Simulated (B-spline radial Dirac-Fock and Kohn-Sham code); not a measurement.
# Scattering functions of Cm⁶⁸⁺

System: the Cm⁶⁸⁺ ion in the configuration [Ar] 3d10.

Calculated with a radial finite-basis atomic code, using relativistic Hartree-Fock (Dirac-Fock) wave functions, averaged over the configuration. f₀ is the Fourier transform of the spherical electron density, S the Waller-Hartree incoherent function, and s = sin θ/λ. The electron scattering factor follows from the Mott-Bethe formula f_e = 0.023934 Å⁻¹·(Z − f₀)/s².

```
s (Å⁻¹)      f₀       S  f_e (Å)
      0  28.000   0.000        –
   0.07  27.986   0.012  332.214
   0.08  27.982   0.015  254.367
    0.1  27.971   0.024  162.819
   0.13  27.952   0.041   96.371
   0.16  27.927   0.062   63.643
   0.19  27.897   0.087   45.152
   0.24  27.836   0.138   28.323
   0.29  27.761   0.201   19.420
   0.36  27.633   0.309   12.626
   0.45  27.430   0.480    8.104
   0.55  27.154   0.710    5.447
   0.68  26.721   1.070    3.586
   0.84  26.080   1.598    2.372
   1.04  25.129   2.372    1.568
   1.28  23.808   3.431    1.055
   1.57  22.019   4.833    0.718
   1.94  19.578   6.700    0.486
   2.39  16.612   8.921    0.333
   2.95  13.281  11.426    0.227
   3.64  10.076  14.023    0.155
   4.49   7.529  16.572    0.105
   5.53   5.891  18.966    0.071
```

f₀ starts at the number of electrons, 28, and has fallen to half at s ≈ 2.83 Å⁻¹. The sum of ⟨r²⟩ over the electrons is 0.3874 bohr². For an ion f_e diverges as s goes to zero, because of the net charge.
